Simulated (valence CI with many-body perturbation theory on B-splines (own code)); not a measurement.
Fm XVIII: one-electron terms

Method: relativistic CI+MBPT: five valence electrons over a frozen Dirac-Fock core [Xe] 4f14 5d10, a basis of 7 s, 7 p, 7 d, 7 f, 4 g, 2 h functions for each j, with the one-electron correlation potential Σ1 (screened to all orders), the two-electron term Σ2, the three-electron term Σ3, Breit, model QED; selected single and double excitations, second order for the rest, scaled by the run's own slope (own B-spline code, finite nucleus).

No measured levels were compared; by estimate terms of the open shell hold to a few per cent of their energy, and close levels can change places; configurations with another count of f electrons can be misplaced by thousands of cm⁻¹. Core correlation moves these levels by up to 12000 cm⁻¹, and in measured spectra 5 to 20 % of such shifts remained as error; rates that hang on mixing are uncertain with them. Among the levels kept, up to 600 cm⁻¹ of a level comes from second order outside the variational space, and about a tenth of that is noise between levels of different J, which matters for small intervals. Only levels of the ground parity were solved; by the run's estimate the other parity begins above the list, which can be wrong where configurations are misplaced.

These are the spectroscopic orbitals of the CI (the correlating ones are not listed), shaped by the core and the other valence electrons. h is the expectation value of the core's Dirac-Fock operator, without the valence repulsion; Σ1 is computed up to l = 3 at one energy for each symmetry, that of its lowest orbital but kept below the first core excitation, so for empty shells it is not the orbital's own correlation shift; Breit and QED include the response of the core.

| Orbital | h (hartree) | Σ1 (cm⁻¹) | Breit (cm⁻¹) | QED (cm⁻¹) | ⟨r⟩ (bohr) |
| --- | --- | --- | --- | --- | --- |
| 6s1/2 | -16.616 | -23308 | 2700 | 2529 | 1.072 |
| 7s1/2 | -10.21 | -7122 | 1250 | 1137 | 1.762 |
| 8s1/2 | -6.9474 | -3275 | 656 | 603 | 2.623 |
| 6p1/2 | -15.353 | -22957 | 4217 | 318 | 1.120 |
| 7p1/2 | -9.5598 | -6906 | 1859 | 137 | 1.856 |
| 8p1/2 | -6.5796 | -3313 | 1011 | 76.5 | 2.739 |
| 6p3/2 | -14.059 | -19587 | 1697 | 379 | 1.233 |
| 7p3/2 | -8.9322 | -6347 | 794 | 175 | 1.993 |
| 8p3/2 | -6.2215 | -3130 | 538 | 100 | 2.903 |
| 6d3/2 | -12.135 | -13810 | 1054 | -117 | 1.370 |
| 7d3/2 | -7.9327 | -5394 | 554 | -59.1 | 2.179 |
| 8d3/2 | -5.6271 | -2836 | 330 | -34.7 | 3.149 |
| 6d5/2 | -11.909 | -12655 | 580 | -39.5 | 1.401 |
| 7d5/2 | -7.8165 | -5073 | 312 | -19.6 | 2.214 |
| 8d5/2 | -5.5582 | -2695 | 195 | -11.3 | 3.191 |
| 5f5/2 | -16.048 | -21625 | -80.4 | -393 | 0.8271 |
| 6f5/2 | -9.6211 | -7664 | 81.8 | -121 | 1.628 |
| 5f7/2 | -15.923 | -20560 | -755 | -296 | 0.8377 |
| 6f7/2 | -9.5636 | -7550 | -148 | -88.5 | 1.640 |
| 5g7/2 | -10.683 |  | -511 | -83.1 | 1.149 |
| 5g9/2 | -10.682 |  | -622 | -73.8 | 1.150 |

Among the shells of the start configuration 5f3 6s2, Σ1 is largest in size for 6s1/2, where it is 0.64 % of h.

Lowest root of each symmetry, sizes in configuration state functions:

```csv
J,Parity,Roots,Reference,Variational,Second order,Change by selected CI (cm⁻¹),Change by second order (cm⁻¹)
1/2,odd,4,11,39994,1481364,-19706,-80
3/2,odd,8,22,38306,3339898,-17921,-190
5/2,odd,9,27,38182,4171613,-17743,-305
7/2,odd,8,27,36301,4773698,-16974,-500
9/2,odd,10,23,36997,5182798,-16808,-354
11/2,odd,7,16,35547,4141353,-16649,-401
13/2,odd,5,8,35777,3467607,-16990,-309
15/2,odd,3,5,32977,2583111,-17537,-145
17/2,odd,1,1,24819,1521545,-18686,-75
```

The run behind this took 13 min of wall time on one thread of Intel Xeon at 2.3 GHz. The host was shared with other jobs, which can slow a run.
